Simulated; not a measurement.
All-electron atom: Hg II in [Xe] 4f14 5d10 6s1. Calculated with a radial shooting solver on a logarithmic mesh with Libxc functionals: Dirac Kohn-Sham, PBE, spin-unpolarised, spherical densities, finite nucleus; Fermi nuclear charge, rms radius 5.4648 fm.

Radial electron density D(r) = 4 pi r^2 rho(r):

| r (bohr) | D(r) (e/bohr) |
|---|---|
| 0.002428 | 38.04 |
| 0.003291 | 54.28 |
| 0.004425 | 73.24 |
| 0.005997 | 93.49 |
| 0.008062 | 109.5 |
| 0.01093 | 116.5 |
| 0.01481 | 112.0 |
| 0.01991 | 103.8 |
| 0.02698 | 107.7 |
| 0.03628 | 129.8 |
| 0.04916 | 149.0 |
| 0.06663 | 136.1 |
| 0.08958 | 117.6 |
| 0.1214 | 133.1 |
| 0.1632 | 132.5 |
| 0.2212 | 87.45 |
| 0.2998 | 82.78 |
| 0.4031 | 89.14 |
| 0.5463 | 52.46 |
| 0.7345 | 27.51 |
| 0.9954 | 20.73 |
| 1.338 | 12.70 |
| 1.814 | 5.547 |
| 2.458 | 1.923 |
| 3.305 | 0.4991 |
| 4.479 | 0.07342 |
| 6.022 | 0.005089 |
| 8.161 | 0.0001019 |

D(r) has 4 maxima, at r = 0.0112, 0.0512, 0.141, 0.366 bohr, and minima at 0.0219, 0.0910, 0.260 bohr, inside which lie 2.02, 11.04, 29.97 electrons.

The calculation behind this took 0.15 s of wall time on one thread (processor not recorded).
